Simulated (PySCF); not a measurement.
Isomers of C8H5F3, one conformer each; single-point electronic energies without zero-point terms and without any empirical dispersion term.

Level: CAM-B3LYP/def2-SVPD in PySCF, non-relativistic, each on one gas-phase PBE0-D3(BJ)/def2-SVP geometry that isn't relaxed in the solvent. The solvent is an IEF-PCM continuum (van der Waals radii × 1.2). Specific hydrogen bonds and non-electrostatic terms are outside this model.

```json
{"isomer": "`FC(F)(F)C1C2=CC=CC=C21`", "relative energy, gas (kJ/mol)": "0.0", "dipole (D)": "2.88"}
{"isomer": "`C=CCC#CC#CC(F)(F)F`", "relative energy, gas (kJ/mol)": "194.1", "dipole (D)": "4.40"}
```

How do the relative energies look in dimethylsulfoxide (ε = 46.83)?

```
                  isomer  relative energy, solvent (kJ/mol)  E(solvent) − E(gas) (kJ/mol)  dipole in solvent (D)
`FC(F)(F)C1C2=CC=CC=C21`                                0.0                         -15.5                   3.44
    `C=CCC#CC#CC(F)(F)F`                              194.1                         -15.5                   5.43
```

The order is unchanged. Conformers: `[CH2:1]=[CH:2][CH2:3][C:4]#[C:5][C:6]#[C:7][C:8]([F:9])([F:10])[F:11]` with C1–C2–C3–C4 -124°. The gains span 0.0 kJ/mol, the gas-phase energies 194.1 kJ/mol.

Cost: 4 timed runs behind this (TDDFT CAM-B3LYP/def2-SVPD; inputs of 16 atoms) took 51 s to 3.6 min of wall time each, on one thread of Intel Xeon 6975P-C or Intel Xeon at 2.5 GHz. The hosts were shared, so the times are rough.
